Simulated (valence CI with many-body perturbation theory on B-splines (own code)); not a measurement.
**E1 transitions of Pa⁵⁷⁺**

Computed by relativistic CI+MBPT: six valence electrons over a frozen Dirac-Fock core [Ar] 3d10, a basis of 9 s, 9 p, 8 d, 6 f, 3 g, 1 h functions for each j, with the one-electron correlation potential Σ1, the two-electron term Σ2, the three-electron term Σ3, Breit, model QED; selected CI, second order for the rest, scaled by the run's own slope (own B-spline code, finite nucleus).

No measured spectrum was set against this ion. As an estimate, large intervals hold to a few tenths of a per cent, small ones and those within an open d or f shell to about a per cent. Among the levels kept, up to 620 cm⁻¹ of a level comes from second order outside the variational space, and about a tenth of that is noise between levels of different J, which matters for small intervals.

Lines 1 to 50 of 157 in falling wavelength, among levels below 570.88 eV, chosen from the strongest by gf and those to the six lowest levels. Wavelengths and rates use the calculated energies. Electric multipoles are in the length gauge with retardation, E1 and E2 with the static RPA response of the core. Weak lines are less certain than strong ones. Lines between different terms over intervals too small for the method are left out, as are lines whose strength nearly cancels. The highest levels of a list are the least certain.

Levels are named by their leading jj configuration (3d3/2^4 stands for four electrons in 3d with j = 3/2), which in mixed levels can hold well under half, so a name can repeat and another be missing. Letters in brackets count levels of one name in rising energy.

```csv
λ vac (Å),Upper,Lower,A (s⁻¹),S (a.u.) with core polarisation,S without
1748,(4s^2 4p1/2^2 4p3/2 4f5/2) J=1,(4s^2 4p1/2 4p3/2^2 4d3/2) J=2 [c],1.63e+04,1.29e-04,1.36e-04
1398,(4s^2 4p1/2 4p3/2^3) J=2,(4s^2 4p1/2^2 4p3/2 4d5/2) J=2,2.31e+04,1.56e-04,1.65e-04
1028,(4s^2 4p1/2^2 4p3/2 4f5/2) J=4,(4s^2 4p1/2 4p3/2^2 4d3/2) J=3 [b],6.29e+04,3.03e-04,3.20e-04
889.0,(4s^2 4p1/2 4p3/2^2 4d5/2) J=4 [b],(4s^2 4p1/2^2 4p3/2 4f7/2) J=3,7.85e+04,2.45e-04,2.59e-04
796.0,(4s^2 4p1/2 4p3/2^2 4d5/2) J=5,(4s^2 4p1/2^2 4p3/2 4f7/2) J=4,2.38e+04,6.51e-05,6.87e-05
773.4,(4s^2 4p1/2 4p3/2^2 4d5/2) J=5,(4s^2 4p1/2^2 4p3/2 4f7/2) J=5,1.18e+05,2.96e-04,3.13e-04
694.9,(4s^2 4p1/2^2 4p3/2 4f5/2) J=2,(4s^2 4p1/2 4p3/2^2 4d3/2) J=2 [b],3.10e+05,2.57e-04,2.70e-04
618.7,(4s^2 4p1/2 4p3/2^2 4d3/2) J=2 [c],(4s^2 4p1/2^2 4d3/2 4d5/2) J=2,9.24e+04,5.40e-05,5.71e-05
610.7,(4s^2 4p1/2^2 4p3/2 4f5/2) J=1,(4s^2 4p1/2 4p3/2^2 4d3/2) J=2 [b],1.15e+06,3.88e-04,4.09e-04
591.7,(4s^2 4p1/2^2 4p3/2 4f5/2) J=3,(4s^2 4p1/2 4p3/2^2 4d3/2) J=4,2.38e+06,1.70e-03,1.79e-03
526.9,(4s^2 4p1/2 4p3/2^2 4d3/2) J=3 [b],(4s^2 4p1/2^2 4d3/2 4d5/2) J=3,7.07e+04,3.57e-05,3.77e-05
485.4,(4s^2 4p1/2 4p3/2^2 4d3/2) J=2 [c],(4s^2 4p1/2^2 4d3/2 4d5/2) J=3,1.65e+05,4.66e-05,4.92e-05
477.9,(4s^2 4p1/2^2 4p3/2 4f5/2) J=3,(4s^2 4p1/2 4p3/2^2 4d3/2) J=3 [a],3.93e+05,1.48e-04,1.57e-04
440.4,(4s^2 4p1/2 4p3/2^2 4d5/2) J=5,(4s^2 4p1/2^2 4p3/2 4f5/2) J=4,7.02e+05,3.25e-04,3.41e-04
405.0,(4s^2 4p1/2^2 4p3/2 4f5/2) J=2,(4s^2 4p1/2 4p3/2^2 4d3/2) J=3 [a],4.29e+06,7.03e-04,7.40e-04
399.4,(4s^2 4p1/2^2 4p3/2 4f5/2) J=4,(4s^2 4p1/2 4p3/2^2 4d3/2) J=4,3.68e+06,1.04e-03,1.10e-03
344.1,(4s^2 4p1/2^2 4p3/2 4f5/2) J=4,(4s^2 4p1/2 4p3/2^2 4d3/2) J=3 [a],2.25e+05,4.07e-05,4.33e-05
342.9,(4s^2 4p1/2 4p3/2^2 4d5/2) J=4 [b],(4s^2 4p1/2^2 4p3/2 4f5/2) J=3,4.61e+05,8.26e-05,8.64e-05
323.4,(4s^2 4p1/2^2 4p3/2 4f5/2) J=1,(4s^2 4p1/2 4p3/2^2 4d3/2) J=2 [a],2.15e+06,1.08e-04,1.13e-04
278.3,(4s^2 4p1/2^2 4p3/2 4f7/2) J=2,(4s^2 4p1/2 4p3/2^2 4d3/2) J=2 [b],1.08e+06,5.75e-05,6.08e-05
257.5,(4s^2 4p1/2^2 4p3/2 4f7/2) J=3,(4s^2 4p1/2 4p3/2^2 4d3/2) J=3 [a],1.62e+06,9.58e-05,1.01e-04
257.5,(4s^2 4p1/2 4p3/2^2 4d5/2) J=3,(4s^2 4p1/2^2 4d3/2 4d5/2) J=2,2.88e+05,1.70e-05,1.78e-05
232.1,(4s^2 4p1/2^2 4p3/2 4f7/2) J=3,(4s^2 4p1/2 4p3/2^2 4d3/2) J=2 [a],9.76e+05,4.22e-05,4.43e-05
231.0,(4s^2 4p1/2 4p3/2^2 4d5/2) J=3,(4s^2 4p1/2^2 4d3/2 4d5/2) J=3,6.97e+05,2.97e-05,3.15e-05
223.1,(4s^2 4p1/2 4p3/2^2 4d5/2) J=1,(4s^2 4p1/2^2 4d3/2 4d5/2) J=1,1.05e+06,1.73e-05,1.83e-05
219.5,(4s^2 4p1/2 4p3/2^2 4d5/2) J=0,(4s^2 4p1/2^2 4d3/2 4d5/2) J=1,4.81e+06,2.51e-05,2.65e-05
213.6,(4s^2 4p1/2 4p3/2^2 4d5/2) J=4 [b],(4s^2 4p1/2^2 4d3/2 4d5/2) J=4,2.04e+06,8.83e-05,9.32e-05
206.2,(4s^2 4p1/2 4p3/2^2 4d5/2) J=5,(4s^2 4p1/2^2 4d3/2 4d5/2) J=4,9.20e+06,4.38e-04,4.62e-04
201.1,(4s^2 4p1/2 4p3/2^2 4d5/2) J=4 [b],(4s^2 4p1/2^2 4d3/2 4d5/2) J=3,5.99e+06,2.16e-04,2.28e-04
191.2,(4s^2 4p1/2 4p3/2^2 4d3/2) J=3 [a],(4s^2 4p1/2^2 4d3/2^2) J=2,5.62e+06,1.36e-04,1.43e-04
190.9,(4s^2 4p1/2 4p3/2^3) J=1,(4s^2 4p1/2^2 4p3/2 4d3/2) J=1,1.47e+06,1.51e-05,1.61e-05
188.0,(4s^2 4p1/2 4p3/2^3) J=1,(4s^2 4p1/2^2 4p3/2 4d3/2) J=0,1.53e+06,1.51e-05,1.57e-05
177.1,(4s^2 4p1/2 4p3/2^3) J=1,(4s^2 4p1/2^2 4p3/2 4d3/2) J=2,6.04e+05,4.96e-06,5.26e-06
176.5,(4s^2 4p1/2 4p3/2^3) J=2,(4s^2 4p1/2^2 4p3/2 4d3/2) J=3,5.85e+05,7.94e-06,8.25e-06
175.3,(4s^2 4p1/2 4p3/2^3) J=2,(4s^2 4p1/2^2 4p3/2 4d3/2) J=1,1.13e+07,1.51e-04,1.60e-04
169.8,(4s^2 4p1/2^2 4d3/2 4d5/2) J=1,(4s 4p1/2^2 4p3/2^3) J=2,1.55e+06,1.12e-05,1.18e-05
163.6,(4s^2 4p1/2 4p3/2^3) J=2,(4s^2 4p1/2^2 4p3/2 4d3/2) J=2,5.65e+06,6.11e-05,6.46e-05
160.3,(4s^2 4p1/2^2 4p3/2 4f5/2) J=2,(4s 4p1/2^2 4p3/2^3) J=1,2.72e+07,2.76e-04,2.90e-04
155.4,(4s^2 4p1/2^2 4p3/2 4f5/2) J=1,(4s 4p1/2^2 4p3/2^3) J=1,1.53e+07,8.47e-05,8.87e-05
154.3,(4s^2 4p1/2 4p3/2^2 4d3/2) J=1 [b],(4s^2 4p1/2^2 4d3/2^2) J=0,1.16e+07,6.31e-05,6.66e-05
139.6,(4s^2 4p1/2 4p3/2^2 4d3/2) J=3 [b],(4s^2 4p1/2^2 4d3/2^2) J=2,1.08e+07,1.01e-04,1.07e-04
138.4,(4s^2 4p1/2^2 4p3/2 4f5/2) J=3,(4s 4p1/2^2 4p3/2^3) J=2,5.18e+06,4.75e-05,4.97e-05
136.5,(4s^2 4p1/2 4p3/2^2 4d3/2) J=2 [c],(4s^2 4p1/2^2 4d3/2^2) J=2,9.98e+06,6.26e-05,6.62e-05
131.6,(4s^2 4p1/2^2 4p3/2 4f5/2) J=2,(4s 4p1/2^2 4p3/2^3) J=2,1.85e+07,1.04e-04,1.09e-04
128.2,(4s^2 4p1/2^2 4p3/2 4f5/2) J=1,(4s 4p1/2^2 4p3/2^3) J=2,4.60e+06,1.44e-05,1.51e-05
119.2,(4s^2 4p1/2^2 4p3/2 4f7/2) J=2,(4s 4p1/2^2 4p3/2^3) J=1,6.40e+06,2.67e-05,2.83e-05
110.9,(4s^2 4p1/2^2 4p3/2 4f7/2) J=3,(4s 4p1/2^2 4p3/2^3) J=2,4.86e+07,2.29e-04,2.42e-04
102.5,(4s^2 4p1/2^2 4p3/2 4f7/2) J=2,(4s 4p1/2^2 4p3/2^3) J=2,8.92e+06,2.37e-05,2.51e-05
92.49,(4s^2 4p1/2^2 4d3/2^2) J=2,(4s^2 4p1/2^2 4p3/2 4d5/2) J=1,6.76e+07,1.32e-04,1.37e-04
88.92,(4s^2 4p1/2^2 4d3/2^2) J=2,(4s^2 4p1/2^2 4p3/2 4d5/2) J=3,1.36e+08,2.36e-04,2.47e-04
```

Time and hardware: the calculation behind this took 14 min (wall time) on one thread of Intel Xeon at 2.3 GHz. The host was shared, so the time is rough.
